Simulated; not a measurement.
A structure relaxed at r2SCAN-D4/def2-SVP, charge 0, triplet:

Cartesian coordinates in Å:
```
C 1.5714 -2.1445 -0.2981
C 2.4788 -1.0831 0.3168
C -2.6145 0.7296 0.2230
C -1.8112 1.5201 1.2514
Cl 0.4101 -0.4074 -2.8827
Cl 0.5064 2.7942 -0.7614
N 0.1618 -1.7237 -0.2193
N 2.2072 0.1857 -0.3493
N -1.8613 0.7151 -1.0259
N -0.4547 0.9607 1.3840
Ni 0.1605 0.4181 -0.6382
H -0.3076 -2.1205 0.5960
H -0.3225 -2.0183 -1.0720
H 1.7526 -3.1272 0.1728
H 1.8094 -2.2244 -1.3714
H 2.2512 -0.9644 1.3922
H 3.5343 -1.4099 0.2437
H 2.4846 0.1699 -1.3363
H 2.6353 1.0015 0.0893
H -1.7860 1.6495 -1.4413
H -2.2209 0.0779 -1.7371
H -3.6281 1.1658 0.1292
H -2.7426 -0.3152 0.5614
H -1.6847 2.5488 0.8762
H -2.3527 1.5644 2.2132
H -0.3877 0.3097 2.1677
H 0.2109 1.7274 1.5161
```

(1) Give its formula, name or SMILES and point group.

(2) Summarise the bond lengths by kind (pairs closer than 1.2 times the sum of covalent radii, bridged metal pairs left out).

## Answers

(1) cis-NiCl2(en)2 (C4H16Cl2N4Ni). Point group C2 (tolerance 0.1 Å).

(2) 4 × C–N 1.46 to 1.47 Å; 4 × N–Ni 2.08 to 2.18 Å; 2 × Cl–Ni 2.40 Å; 2 × C–C 1.53 Å; 8 × H–N 1.02 to 1.03 Å; 8 × C–H 1.10 to 1.11 Å. The metal has 6 neighbours: Cl 2.40 Å, Cl 2.40 Å, N 2.18 Å, N 2.08 Å, N 2.08 Å, N 2.18 Å.

Another isomer (triplet) lies 0.53 eV lower at PBE0-D4/def2-TZVP; other spin states weren't run for this one.

The r2SCAN-D4/def2-SVP relaxation behind this (27 atoms in its input) took 37 s of wall time on one NVIDIA H100 GPU, with 2 threads of AMD EPYC 7R13. Launch command: `dft run in.yaml --threads 2 --pin off --events-out ev --progress --plain --max-ram 32768MiB --backend cuda --devices 0, --max-vram 18GiB`. The host and GPU were shared, and the program was a development build.
